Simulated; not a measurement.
Coulomb parameter of the 5f shell of the americium ion Am+ in the model configuration [Rn] 5f7 7s1, as a second difference U = [E(n + 0.5) + E(n - 0.5) - 2 E(n)] / (0.5)^2 with all orbitals relaxed. "Bare": the charge of the atom changes with n. "Screened": the 7s shell takes up the change at fixed total charge, which measures U(5f,5f) + U(7s,7s) - 2 U(5f,7s). All-electron calculation, Dirac Kohn-Sham, BLYP, spin-unpolarised, spherical densities, finite nucleus; open shells are shared between the two j in proportion to 2j + 1; Fermi nuclear charge, rms radius 5.9048 fm. Program: a radial shooting solver on a logarithmic mesh with Libxc functionals.

case              configuration  E - E(n) (eV)
start              [Rn] 5f7 7s1          0.000
bare +0.5        [Rn] 5f7.5 7s1         -2.940
bare -0.5        [Rn] 5f6.5 7s1          5.699
screened +0.5  [Rn] 5f7.5 7s0.5          0.650
screened -0.5  [Rn] 5f6.5 7s1.5          0.127

U(bare) = 11.040 eV, U(screened by 7s) = 3.106 eV.

Cost: 5 timed runs behind this took 0.25 to 0.27 s of wall time each (median 0.27 s), on one thread of Arm Neoverse N1. The hosts were shared with other jobs, which can slow a run.
